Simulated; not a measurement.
Si6C, relaxed as a singlet with RKS PBE0-D4/def2-SVP, starting from the GFN2-xTB geometry. Force threshold 0.02 eV/Å.

The restricted singlet is unstable towards broken spin symmetry in Hartree–Fock (as tested in another run); at PBE0-D4/def2-SVP this wasn't settled. Another isomer (singlet) lies 2.75 eV lower at PBE0-D4/def2-TZVP; other spin states weren't run for this one.

Start:

Cartesian coordinates in Å:
```
Si -2.817 -0.033 0.807
Si 0.150 -0.242 -1.705
Si 2.393 -0.133 -1.740
Si 2.063 0.183 0.485
Si -2.022 -0.307 -1.323
Si -0.758 0.197 1.595
C 0.990 0.336 1.880
```

Estimate the energy that the relaxation releases and the steps that it takes.

34.7 kcal/mol, in 8 steps; 22 s on 4 threads of Intel Xeon Platinum 8375C on a shared host. No frequencies were taken in this run, so the end may be a saddle point.

Does the start keep its bonding and symmetry?

Bonds formed: Si2–Si4, Si4–Si6, Si5–Si6 (atoms count from 1). Point group Cs at the start, Cs at the end, both within 0.05 Å.

Predict the relaxed structure.


| atom | x (Å) | y (Å) | z (Å) |
| --- | --- | --- | --- |
| Si1 | -2.9200 | -0.0163 | 0.9507 |
| Si2 | 0.2929 | -0.2251 | -1.6153 |
| Si3 | 2.5053 | -0.1289 | -1.7703 |
| Si4 | 1.6596 | 0.1462 | 0.3810 |
| Si5 | -1.8086 | -0.2476 | -1.0074 |
| Si6 | -0.6385 | 0.1300 | 1.1067 |
| C7 | 0.9092 | 0.3416 | 1.9547 |
Bond lengths: 8 × Si–Si 2.19 to 2.45 Å; 2 × C–Si 1.75 to 1.78 Å.
